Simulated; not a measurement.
Po, configuration [Hg] 6p3 7d1 (not the ground configuration). Method: scalar-relativistic Kohn-Sham, r2SCAN, spin-unpolarised, spherical densities, finite nucleus; meta-GGA in the generalised Kohn-Sham scheme; Fermi nuclear charge, rms radius 5.5628 fm; computed with a radial shooting solver on a logarithmic mesh with Libxc functionals. Some entries of the table are withheld. Estimate them.

| orbital | occ. | eigenvalue (eV) | <1/r> (bohr^-1) | r(max) (bohr) |
|---|---|---|---|---|
| 1s | 2 | -93329.91 | 105.2 | 0.009479 |
| 2s | 2 | -16881.91 | 24.75 | 0.05523 |
| 2p | 6 | -14402.85 | 21.54 | 0.04622 |
| 3s | 2 | -4114.856 | 9.177 | 0.1557 |
| 3p | 6 | -3406.148 | 8.250 | 0.1564 |
| 3d | 10 | -2702.792 | 7.716 | 0.1277 |
| 4s | 2 | -969.5572 | 3.956 | 0.3495 |
| 4p | 6 | -736.4387 | (1) | 0.3694 |
| 4d | 10 | -471.7292 | 3.193 | 0.3748 |
| 4f | 14 | -181.6967 | 2.813 | 0.3355 |
| 5s | 2 | (2) | (3) | 0.7542 |
| 5p | 6 | -115.3930 | 1.450 | 0.8396 |
| 5d | 10 | -40.6931 | 1.120 | 0.9957 |
| 6s | 2 | -23.4886 | 0.6346 | 1.784 |
| 6p | 3 | -11.1491 | 0.4826 | 2.234 |
| 7d | 1 | -0.5422 | 0.08086 | (4) |

Answer. 
(1) 4p <1/r> (bohr^-1): 3.548
(2) 5s eigenvalue (eV): -181.6484
(3) 5s <1/r> (bohr^-1): 1.684
(4) 7d r(max) (bohr): 17.50

The run behind this took 0.19 s of wall time on one thread (processor not recorded).
